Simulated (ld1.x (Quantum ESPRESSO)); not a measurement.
**Pb (Z = 82): RRKJ pseudisation with LDA (PZ), scalar-relativistic reference atom.**

The input file (ld1.x (Quantum ESPRESSO) 7.5):

```
&input
   title='Pb', zed=82., rel=1, dft='PZ', iswitch=3,
   config='[Xe] 4f14 5d10 6s2 6p2',
   nld=3, rlderiv=2.65, eminld=-4.0, emaxld=5.0, deld=0.02
 /
 &inputp
   pseudotype=2, tm=.false., rho0=0.005, lloc=-2, rcloc=2.10,
   nlcc=.false.,
   file_pseudopw='Pb.UPF', file_wfcaegen='ae.wfc', file_wfcncgen='nc.wfc', file_beta='beta', file_chi='chi'
 /
3
6S  1  0   2.00   0.00  1.45  1.45  0.0
6P  2  1   2.00   0.00  2.45  2.45  0.0
5D  3  2  10.00   0.00  2.05  2.05  0.0
 &test
   configts(1)='5d10 6s2 6p2'
 /
```

Command:

```bash
ld1.x < Pb.in > Pb.out
```

Output (shortened: banner, matrices, multipoles, cross overlaps and the repeated all-electron block are left out):

```
[... start of the log left out ...]
     s(2S/2S) =  1.000000  <r> =   0.0676  <r2> =    0.0054  r(max) =   0.0575
     s(2P/2P) =  1.000000  <r> =   0.0615  <r2> =    0.0046  r(max) =   0.0476
     s(3S/3S) =  1.000000  <r> =   0.1746  <r2> =    0.0349  r(max) =   0.1622
     s(3P/3P) =  1.000000  <r> =   0.1766  <r2> =    0.0362  r(max) =   0.1622
     s(4S/4S) =  1.000000  <r> =   0.3845  <r2> =    0.1668  r(max) =   0.3609
     s(4P/4P) =  1.000000  <r> =   0.4103  <r2> =    0.1912  r(max) =   0.3842
     s(3D/3D) =  1.000000  <r> =   0.1600  <r2> =    0.0299  r(max) =   0.1311
     s(5S/5S) =  1.000000  <r> =   0.8524  <r2> =    0.8144  r(max) =   0.7833
     s(5P/5P) =  1.000000  <r> =   0.9763  <r2> =    1.0758  r(max) =   0.8766
     s(4D/4D) =  1.000000  <r> =   0.4312  <r2> =    0.2146  r(max) =   0.3890
     s(4F/4F) =  1.000000  <r> =   0.4539  <r2> =    0.2468  r(max) =   0.3476
     s(5D/5D) =  1.000000  <r> =   1.3067  <r2> =    1.9925  r(max) =   1.0707
     s(6S/6S) =  1.000000  <r> =   2.3044  <r2> =    6.0362  r(max) =   1.9509
     s(6P/6P) =  1.000000  <r> =   3.3422  <r2> =   13.0358  r(max) =   2.6334

     ------------------------ End of All-electron run ------------------------

     --------------------- Generating NC pseudopotential ---------------------

      Generating local potential from pseudized AE potential:
      Matching radius rcloc =   2.1000
      Enforcing V''(0)=0 (lloc=-2)

      Local pseudo, rcloc= 2.103 Estimated cut-off energy=     7.34 Ry
     Message from routine compute phi:
     negative determinant

      ld=   1.488213 f2ae  2.291362 faenor  0.106585
           0        1282        1281   98.818096677748585

 %%%%%%%%%%%%%%%%%%%%%%%%%%%%%%%%%%%%%%%%%%%%%%%%%%%%%%%%%%%%%%%%%%%%%%%%%%%%%%
     Error in routine compute_chi (1):
     n is too large
 %%%%%%%%%%%%%%%%%%%%%%%%%%%%%%%%%%%%%%%%%%%%%%%%%%%%%%%%%%%%%%%%%%%%%%%%%%%%%%

     stopping ...
```

The run stopped because the Bessel-function wave could not be built (negative determinant in compute_phi), and the routine for χ then failed on it.

The run took about 0.14 s on one core of a shared server CPU.
